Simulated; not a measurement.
A set of 12 reactions (group exchange), with CCSD(T)/CBS values in kJ/mol:

| reaction | ΔE |
| --- | --- |
| `O=CO[SiH2]CO` + `CCF` → `OC[SiH2]F` + `CCOC=O` | -56.1 |
| `FC[NH][AlH2]` + `FC1CO1` → `FC[C@@H]1O[C@H]1F` + `[NH2][AlH2]` | -15.3 |
| `BN[SiH](F)F` + `[F][GaH2]` → `[BH2][GaH][F]` + `N[SiH](F)F` | 144.3 |
| `[CH3][AlH][CH2]Br` + `FCCl` → `FC(Cl)CBr` + `[CH3][AlH2]` | 28.5 |
| `CCBCN` + `C#CC` → `C#CCBCC` + CH₃NH₂ | -3.0 |
| `NB[SiH2]Cl` + `C=C=CF` → `FB[SiH2]Cl` + `C=C=CN` | -19.4 |
| `C#COC` + `FC[TeH]` → `CC(F)[TeH]` + `C#CO` | -53.2 |
| `[SeH][SiH]([SeH])[SeH]` + BH₃ → `B[SeH]` + `[SeH][SiH2][SeH]` | -32.4 |
| `CCB(O)OC` + `C=CCC(C)C` → `COB(O)C(C)C` + `C=CCCC` | 9.2 |
| `[SiH3]B1CO1` + `C[SiH]1[AlH][SiH2]1` → `[SiH3]C[SiH]1[AlH][SiH2]1` + `B1CO1` | -12.4 |
| `[Cl][Al]([Cl])[GeH3]` + `C#C` → `C#[C][GeH3]` + `[Cl][AlH][Cl]` | 17.2 |
| `CCCC` + `C1CCCCC1` → `CCCC1CCCCC1` + CH₄ | -34.5 |

Isolated molecules relaxed with PBE0-D4/def2-TZVP; ΔE leaves out vibrations. CCSD(T)/CBS adds triple-zeta CCSD(T) − MP2 to the extrapolated MP2 energy (def2 sets, frozen cores). This one scheme is used for every species. DFT in def2-TZVPP. B3LYP here is the variant with VWN-RPA as its local correlation; programs differ in this. Elements past krypton have def2 core potentials. For Br, Ga, Ge, Se, Te outer-core shells are correlated without core-valence functions, which leaves a few kJ/mol of doubt a bond. Scalar relativity is left out up to krypton. Each species was taken in one conformer, which may not be the lowest.

Question: Give the mean, mean absolute and largest difference (level minus CCSD(T)/CBS, kJ/mol) for: PBE0-D4, B3LYP-D4, ωB97X-V, B2PLYP, PBE, r2SCAN, B3LYP, HF/def2-TZVPP, MP2/def2-TZVPP, SCS-MP2/def2-TZVPP, CCSD/def2-TZVPP, MP2/def2-QZVPP, SCS-MP2/def2-QZVPP, CCSD/CBS(def2). (An estimate is asked.)

Answer: the program gave:
| level | mean | mean absolute | largest |
| --- | --- | --- | --- |
| PBE0-D4 | 2.4 | 3.0 | 7.5 |
| B3LYP-D4 | 3.0 | 3.2 | 8.2 |
| ωB97X-V | 1.6 | 2.7 | 5.7 |
| B2PLYP | 2.0 | 3.9 | 8.0 |
| PBE | 3.7 | 6.6 | -14.7 |
| r2SCAN | 1.7 | 3.2 | -8.4 |
| B3LYP | 4.1 | 6.4 | 15.5 |
| HF/def2-TZVPP | 2.8 | 7.4 | 18.2 |
| MP2/def2-TZVPP | -1.8 | 4.1 | -10.3 |
| SCS-MP2/def2-TZVPP | -0.7 | 3.5 | -13.3 |
| CCSD/def2-TZVPP | 0.4 | 2.3 | -5.6 |
| MP2/def2-QZVPP | -1.7 | 4.1 | -7.5 |
| SCS-MP2/def2-QZVPP | -0.7 | 3.3 | -11.1 |
| CCSD/CBS(def2) | 0.4 | 1.2 | 3.3 |

The largest T1 diagnostic in the set is 0.016, for `[SiH3]B1CO1` (customary mark 0.02).

CCSD(T)/CBS is a level of theory with its own doubt, and the functionals carry their triple-zeta basis error, so these figures describe this set and don't rank the functionals.

Wall times of runs on species here (4 to 27 atoms): PBE0-D4/def2-TZVPP single point (48 runs), 0.25 to 17 s each on 2 to 4 threads, plus one NVIDIA H100 GPU for 5 of the runs; wB97X-V/def2-TZVPP single point (48 runs), 0.75 to 31 s each on 2 to 4 threads, plus one NVIDIA H100 GPU for 5 of the runs; CCSD(T)/def2-QZVPP single point (12 runs), 4.6 s to 6.2 min each on 2 to 4 threads, plus one NVIDIA H100 GPU for 3 of the runs; PBE0-D4/def2-TZVP vibrational analysis (32 runs), 1.7 s to 3.9 min each on 2 to 4 threads. They ran on various AMD EPYC, Arm Neoverse and Intel Xeon processors (where recorded). Some hosts and some GPUs were shared, so the times are rough. The program was a development build.
